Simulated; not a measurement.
Computed with an electronic-structure code on PBE0-D4/def2-TZVP structures; ΔE is electronic, products minus reactants. CCSD(T)/CBS is the MP2 limit (def2-TZVPP, def2-QZVPP) plus CCSD(T) − MP2 in def2-TZVPP, frozen cores. DFT in def2-TZVPP. Scalar relativity is left out up to krypton. Each species was taken in one conformer, which may not be the lowest.

`C[N](C)[Zn][NH2]` → `[NH2][ZnH]` + `C=NC`  (β-hydride elimination)

(1) Is it downhill or uphill in electronic energy at CCSD(T)/CBS, and by how much? (Estimate.)

(2) What do these levels give: PBE0-D4, r2SCAN0-D4, CAM-B3LYP-D4, SCS-MP2/def2-TZVPP, CCSD/def2-TZVPP, HF/CBS(def2)? (An estimate is asked.)

Largest T1 diagnostic among the species: 0.016.

Results:

(1) The calculation gave: Uphill: ΔE = +27.5 kcal/mol.

(2) The program gave: PBE0-D4 29.0, r2SCAN0-D4 29.4, CAM-B3LYP-D4 26.8, SCS-MP2/def2-TZVPP 26.5, CCSD/def2-TZVPP 25.8, HF/CBS(def2) 18.8 kcal/mol.

At CCSD(T), def2-SVP lies −2.1 kcal/mol from the extrapolated value and def2-TZVPP −1.4 kcal/mol. From BLYP to BHLYP (50 % exact exchange), in def2-TZVPP and without D4, ΔE moves by +6.3 kcal/mol. In def2-TZVPP, CCSD(T) changes the Hartree–Fock value by +7.7 kcal/mol (the triples alone add +0.3 kcal/mol) and MP2 by +11.5 kcal/mol.

Wall-clock times of runs on species here (5 to 13 atoms): CCSD(T)/def2-SVP single point, 1.7 s on 2 threads; PBE0-D4/def2-TZVP vibrational analysis (3 runs), 24 s to 5.4 min each on 2 to 4 threads. The processor was Arm Neoverse V1 (where recorded). Some hosts were shared with other jobs. The program was a development build.
